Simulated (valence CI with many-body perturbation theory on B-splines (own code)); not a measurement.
**Bh¹⁰¹⁺: electric-dipole lines**

Level of theory: configuration interaction combined with many-body perturbation theory (CI+MBPT): four valence electrons over a frozen Dirac-Fock core [He], a basis of 11 s, 11 p, 10 d, 8 f, 5 g, 2 h functions for each j, with the one-electron correlation potential Σ1 (screened to all orders), the two-electron term Σ2, the three-electron term Σ3, Breit, model QED; selected single and double excitations, second order for the rest, scaled by the run's own slope (own B-spline code, finite nucleus).

No measured spectrum was set against this ion. As an estimate, large intervals hold to a few tenths of a per cent, small ones and those within an open d or f shell to about a per cent. Among the levels kept, up to 1400 cm⁻¹ of a level comes from second order outside the variational space, and about a tenth of that is noise between levels of different J, which matters for small intervals.

Lines 151 to 200 of 600 in falling wavelength, among levels below 313030 × 10³ cm⁻¹, chosen from the strongest by gf and those to the six lowest levels. Wavelengths and rates use the calculated energies. Electric multipoles are in the length gauge, E1 and E2 with the static RPA response of the core. Weak lines are less certain than strong ones. Lines between different terms over intervals too small for the method are left out, as are lines whose strength nearly cancels. The highest levels of a list are the least certain.

Levels are named by their leading jj configuration (3d3/2^4 stands for four electrons in 3d with j = 3/2), which in mixed levels can hold well under half, so a name can repeat and another be missing. Letters in brackets count levels of one name in rising energy.

```tsv
λ vac (Å)	Upper	Lower	A (s⁻¹)	S (a.u.)
4.632	(2s 2p1/2 2p3/2 3p3/2) J=1 [a]	(2s 2p1/2 2p3/2 3s) J=2 [b]	1.60e+12	2.36e-04
4.598	(2s^2 2p3/2 3d3/2) J=2	(2s^2 2p3/2 3p1/2) J=1	2.77e+13	6.64e-03
4.596	(2s 2p1/2 2p3/2 3d3/2) J=3 [a]	(2s 2p1/2 2p3/2 3p1/2) J=3	6.07e+12	2.04e-03
4.596	(2s 2p1/2^2 3d3/2) J=1	(2s 2p1/2^2 3p1/2) J=0	3.85e+13	5.53e-03
4.595	(2s^2 2p3/2 3d3/2) J=2	(2s^2 2p3/2 3p1/2) J=2	2.76e+13	6.61e-03
4.593	(2s 2p1/2 2p3/2 3p3/2) J=2 [a]	(2s 2p1/2 2p3/2 3s) J=2 [b]	1.91e+13	4.56e-03
4.590	(2s 2p1/2^2 3p3/2) J=1	(2s 2p1/2^2 3s) J=0	5.25e+13	7.52e-03
4.584	(2s 2p1/2^2 3d3/2) J=1	(2s 2p1/2^2 3p1/2) J=1	1.97e+13	2.80e-03
4.580	(2s 2p1/2^2 3d3/2) J=2	(2s 2p1/2^2 3p1/2) J=1	5.76e+13	1.37e-02
4.578	(2s^2 2p3/2 3d3/2) J=3	(2s^2 2p3/2 3p1/2) J=2	5.65e+13	1.87e-02
4.574	(2s 2p1/2 2p3/2 3p3/2) J=3 [a]	(2s 2p1/2 2p3/2 3s) J=3	9.54e+11	3.16e-04
4.572	(2s 2p1/2 2p3/2 3p3/2) J=1 [a]	(2s 2p1/2 2p3/2 3s) J=1 [a]	6.14e+13	8.69e-03
4.572	(2s 2p1/2 2p3/2 3d3/2) J=2 [a]	(2s 2p1/2 2p3/2 3p1/2) J=2 [a]	2.65e+13	6.24e-03
4.565	(2s^2 2p3/2 3d3/2) J=1	(2s^2 2p3/2 3p1/2) J=1	4.64e+13	6.54e-03
4.562	(2s^2 2p3/2 3d3/2) J=1	(2s^2 2p3/2 3p1/2) J=2	9.68e+12	1.36e-03
4.560	(2s^2 2p1/2 3d3/2) J=2	(2s^2 2p1/2 3p1/2) J=1	5.82e+13	1.36e-02
4.557	(2s 2p1/2 2p3/2 3d3/2) J=2 [a]	(2s 2p1/2 2p3/2 3p1/2) J=1 [a]	2.89e+13	6.74e-03
4.557	(2s 2p1/2 2p3/2 3d3/2) J=3 [a]	(2s 2p1/2 2p3/2 3p1/2) J=2 [a]	5.06e+13	1.65e-02
4.555	(2s 2p1/2 2p3/2 3d3/2) J=1	(2s 2p1/2 2p3/2 3p1/2) J=2 [a]	8.71e+12	1.22e-03
4.553	(2s 2p1/2 2p3/2 3p3/2) J=3 [c]	(2s 2p1/2 2p3/2 3s) J=2 [c]	7.13e+13	2.33e-02
4.553	(2s 2p1/2 2p3/2 3p3/2) J=2 [c]	(2s 2p1/2 2p3/2 3s) J=1 [c]	6.63e+13	1.54e-02
4.550	(2s 2p1/2 2p3/2 3p3/2) J=2 [b]	(2s 2p1/2 2p3/2 3s) J=2 [b]	4.06e+13	9.45e-03
4.546	(2s 2p1/2 2p3/2 3p3/2) J=2 [c]	(2s 2p1/2 2p3/2 3s) J=2 [c]	1.05e+13	2.45e-03
4.546	(2s 2p1/2 2p3/2 3d3/2) J=4	(2s 2p1/2 2p3/2 3p1/2) J=3	5.86e+13	2.45e-02
4.541	(2s^2 2p3/2 3p3/2) J=1	(2s^2 2p3/2 3s) J=1	6.82e+13	9.45e-03
4.540	(2s 2p1/2 2p3/2 3d3/2) J=1	(2s 2p1/2 2p3/2 3p1/2) J=1 [a]	4.94e+13	6.84e-03
4.539	(2s^2 2p3/2 3d3/2) J=0	(2s^2 2p3/2 3p1/2) J=1	5.70e+13	2.63e-03
4.534	(2s 2p1/2 2p3/2 3p3/2) J=2 [a]	(2s 2p1/2 2p3/2 3s) J=1 [a]	3.00e+13	6.90e-03
4.529	(2s 2p1/2 2p3/2 3d3/2) J=3 [b]	(2s 2p1/2 2p3/2 3p1/2) J=3	2.72e+13	8.72e-03
4.524	(2s 2p1/2 2p3/2 3d3/2) J=0	(2s 2p1/2 2p3/2 3p1/2) J=1 [a]	6.04e+13	2.76e-03
4.522	(2s 2p1/2 2p3/2 3p3/2) J=3 [b]	(2s 2p1/2 2p3/2 3s) J=2 [b]	3.16e+13	1.01e-02
4.519	(2s^2 2p3/2 3p3/2) J=3	(2s^2 2p3/2 3s) J=2	8.36e+13	2.67e-02
4.518	(2s 2p1/2 2p3/2 3p3/2) J=4	(2s 2p1/2 2p3/2 3s) J=3	8.34e+13	3.42e-02
4.515	(2s^2 2p3/2 3p3/2) J=1	(2s^2 2p3/2 3s) J=2	1.42e+13	1.93e-03
4.515	(2s 2p1/2 2p3/2 3p3/2) J=3 [a]	(2s 2p1/2 2p3/2 3s) J=2 [a]	8.25e+13	2.62e-02
4.514	(2s^2 2p1/2 3d3/2) J=1	(2s^2 2p1/2 3p1/2) J=1	2.06e+13	2.81e-03
4.509	(2s 2p1/2 2p3/2 3d3/2) J=2 [b]	(2s 2p1/2 2p3/2 3p1/2) J=3	1.38e+13	3.12e-03
4.509	(2s 2p1/2 2p3/2 3p3/2) J=1 [b]	(2s 2p1/2 2p3/2 3s) J=2 [b]	6.45e+13	8.75e-03
4.505	(2s 2p1/2 2p3/2 3p3/2) J=2 [a]	(2s 2p1/2 2p3/2 3s) J=3	3.84e+12	8.65e-04
4.492	(2s 2p1/2 2p3/2 3p3/2) J=2 [b]	(2s 2p1/2 2p3/2 3s) J=1 [a]	7.93e+12	1.77e-03
4.490	(2s 2p1/2 2p3/2 3d3/2) J=3 [b]	(2s 2p1/2 2p3/2 3p1/2) J=2 [a]	6.19e+11	1.93e-04
4.489	(2s^2 2p1/2 3p3/2) J=2	(2s^2 2p1/2 3s) J=1	8.54e+13	1.91e-02
4.487	(2s 2p1/2 2p3/2 3p3/2) J=0	(2s 2p1/2 2p3/2 3s) J=1 [a]	6.97e+13	3.11e-03
4.484	(2s^2 2p1/2 3p3/2) J=1	(2s^2 2p1/2 3s) J=1	2.90e+13	3.88e-03
4.484	(2s 2p1/2^2 3p3/2) J=2	(2s 2p1/2^2 3s) J=1	8.51e+13	1.89e-02
4.484	(2s 2p1/2 2p3/2 3p3/2) J=1 [a]	(2s 2p1/2 2p3/2 3s) J=2 [a]	1.55e+13	2.06e-03
4.481	(2s^2 2p1/2 3p3/2) J=1	(2s^2 2p1/2 3s) J=0	5.77e+13	7.68e-03
4.471	(2s 2p1/2 2p3/2 3d3/2) J=2 [b]	(2s 2p1/2 2p3/2 3p1/2) J=2 [a]	6.69e+12	1.48e-03
4.464	(2s 2p1/2 2p3/2 3p3/2) J=2 [b]	(2s 2p1/2 2p3/2 3s) J=3	1.54e+13	3.38e-03
4.459	(2s^2 2p3/2 3p3/2) J=2	(2s^2 2p3/2 3s) J=1	4.41e+13	9.65e-03
```

The calculation behind this took 98 s of wall time on one thread of Arm Neoverse V1. The host was shared with other jobs.
